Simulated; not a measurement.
Input (wB97X-V/def2-TZVPD):

Input:
```yaml
crystal:
  periodic: [false, false, false]
  atoms:
    - {symbol: Ag, position_ang: [-0.00000000, -0.00000000, -0.67107165]}
    - {symbol: Cl, position_ang: [0.00000000, 0.00000000, 1.85531575]}
basis:
  gaussian:
    orbitals: def2-TZVPD
hamiltonian:
  xc: {name: wB97X-V}
magnetization: {spin_polarized: true, initial_magnetization: 2}
output: {forces: true}
```

End of the output:

```
135 factors; integrals over basis functions are off by at most 6.8e-5 eV
mean field: 0.47 GiB planned
mean field evaluation 1: about -16515.3948 eV, gradient 2.4e1 eV
mean field evaluation 2: about -16512.4974 eV, gradient 4.3e1 eV
mean field evaluation 4: about -16517.6352 eV, gradient 7.7e-1 eV
mean field evaluation 8: about -16517.6541 eV, gradient 1.3e-1 eV
mean field evaluation 16: about -16517.6899 eV, gradient 1.8e-3 eV
mean field evaluation 32: about -16517.7605 eV, gradient 8.4e-2 eV
mean field -16517.76091161 eV, -607.0165173611 hartree, gradient 1.6e-6 eV, S^2 2.007577; 2 other end points of the search recorded, 0 dependent functions left out
the calculation of the forces begins
reference -16517.76091186 eV, -607.0165173702 hartree; 19, 17 occupied and 67, 69 virtual orbitals, 647 factors
Total energy: -16517.76091186 eV, -607.0165173702 hartree
Atom 0 at    -0.000000    -0.000000    -0.671072 Å, force     0.000000    -0.000000     0.307311 eV/Å
Atom 1 at     0.000000     0.000000     1.855316 Å, force    -0.000000     0.000000    -0.307311 eV/Å
Dipole moment:    -0.000000    -0.000000    -0.127044 e Å
```
